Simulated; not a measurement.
trans-PtMe2(CNMe)2 (C₆H₁₂N₂Pt) was relaxed with PBE0-D4 (def2-SVP) in these states: charge +1 doublet, neutral singlet, neutral triplet. The geometries follow in no particular order.

In the def2 sets Pt takes a core potential; there is no spin–orbit coupling.

A:

```
atom    x (Å)    y (Å)    z (Å)
 Pt1   0.4522  -0.2477   0.0261
  C2  -0.9368   0.0532  -1.6085
  H3  -0.5470  -0.4589  -2.5005
  H4  -1.0266   1.1317  -1.7978
  H5  -1.9128  -0.3647  -1.3259
  C6   1.5582   1.2811  -0.4465
  N7   2.0743   2.2965  -0.7426
  C8   2.7525   3.4704  -1.0926
  H9   3.3745   3.3039  -1.9865
 H10   3.4069   3.7970  -0.2689
 H11   2.0395   4.2816  -1.3120
 C12  -0.6839   0.8363   1.5185
 H13  -0.1406   0.7855   2.4734
 H14  -1.6739   0.3706   1.6194
 H15  -0.7883   1.8814   1.1960
 C16  -0.2892  -1.9778   0.5185
 N17  -0.8952  -2.9440   0.8087
 C18  -1.5549  -4.1285   1.1580
 H19  -1.1898  -4.5010   2.1283
 H20  -1.3781  -4.9059   0.3977
 H21  -2.6412  -3.9609   1.2369
```

B:

Cartesian coordinates in Å:
```
Pt -0.003 0.007 0.021
C -1.686 1.125 -0.697
H -1.798 0.984 -1.787
H -1.584 2.208 -0.517
H -2.630 0.806 -0.227
C 1.121 1.562 -0.178
N 1.804 2.502 -0.303
C 2.626 3.628 -0.457
H 2.306 4.217 -1.330
H 3.673 3.321 -0.600
H 2.565 4.266 0.438
C 1.679 -1.119 0.726
H 2.177 -1.627 -0.119
H 1.388 -1.898 1.450
H 2.435 -0.487 1.219
C -1.125 -1.552 0.204
N -1.804 -2.497 0.311
C -2.620 -3.631 0.435
H -2.035 -4.544 0.247
H -3.449 -3.585 -0.287
H -3.040 -3.685 1.450
```

C:

```csv
atom,x (Å),y (Å),z (Å)
Pt1,-0.0759,-0.1024,0.1311
C2,1.8654,0.3954,0.8112
H3,1.8927,-0.1022,1.7962
H4,1.9627,1.4826,0.9060
H5,2.6200,-0.0152,0.1311
C6,-0.8066,1.4999,1.0104
N7,-1.2425,2.4354,1.5381
C8,-1.7754,3.5715,2.1842
H9,-1.4342,3.5919,3.2288
H10,-2.8732,3.5266,2.1572
H11,-1.4322,4.4792,1.6680
C12,-1.5213,0.0675,-1.4056
H13,-2.3610,-0.5156,-0.9894
H14,-1.1408,-0.3779,-2.3314
H15,-1.7934,1.1189,-1.5507
C16,0.6229,-1.7472,-0.6933
N17,1.0285,-2.7235,-1.1688
C18,1.5204,-3.9149,-1.7439
H19,0.6798,-4.5848,-1.9729
H20,2.2014,-4.4087,-1.0366
H21,2.0626,-3.6763,-2.6698
```

Judge from the bond lengths which geometry belongs to which state (an estimate).

A is the neutral triplet (Pt1–C12 2.166 Å, Pt1–C2 2.166 Å, Pt1–C6 1.945 Å); B is the neutral singlet (Pt1–C12 2.144 Å, Pt1–C2 2.144 Å, Pt1–C6 1.929 Å); C is the charge +1 doublet (Pt1–C12 2.116 Å, Pt1–C2 2.116 Å, Pt1–C6 1.968 Å).

The name describes the singlet; other states may take another shape.

Run times: 3 timed runs behind this (PBE0-D4/def2-SVP relaxation; inputs of 21 atoms) took 28 s to 2.3 min of wall time each, on 4 threads of Arm Neoverse V2. Launch command: `dft run in.yaml --threads 4 --pin off --events-out ev --progress --plain --max-ram 8704MiB`. The hosts were shared with other jobs. The program was a development build.
